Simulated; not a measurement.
Q: Excited configurations of Bh3+: one electron is placed in a higher orbital outside [Rn] 5f14 6d3. The ground configuration is [Rn] 5f14 6d4. Method: Dirac Kohn-Sham, PBE, spin-unpolarised, spherical densities, point nucleus; open shells fill j = l - 1/2 first; computed with a radial shooting solver on a logarithmic mesh with Libxc functionals. Excitation = E - E(ground); binding = E(ion) - E, where the ion is the core of charge +4; n* = 4/sqrt(2 binding) in atomic units, and the quantum defect is n - n*.

outer orbital  excitation (eV)  binding (eV)     n*  quantum defect  eigenvalue (eV)  <r> (bohr)
6f5/2                   22.408        14.812  3.834           2.166          -12.141       3.952
7p1/2                    8.334        28.886  2.745           4.255          -25.056       2.813
7d3/2                   20.593        16.627  3.618           3.382          -14.414       4.388
7f5/2                   27.558         9.662  4.747           2.253           -8.380       7.139

Estimate the row for 7s1/2.

A: excitation (eV) 0.911; binding (eV) 36.310; n* 2.449; quantum defect 4.551; eigenvalue (eV) -31.911; <r> (bohr) 2.458. The Delta-SCF ionisation energy is 37.220 eV (NIST Atomic Spectra Database: 37.3 eV, semi-empirical). Self-interaction in the functional shifts the binding energies and quantum defects, so they are the method's values and not measured ones. Spin polarisation and multiplet splitting are left out, so open shells lie too high by an amount that depends on their filling.

Beside tabulated values, note that spin-unpolarised runs miss the spin-polarisation part of the exchange energy of open shells.

Time and hardware: 7 timed runs behind this took 0.28 to 0.32 s of wall time each (median 0.29 s), on one thread (processor not recorded).
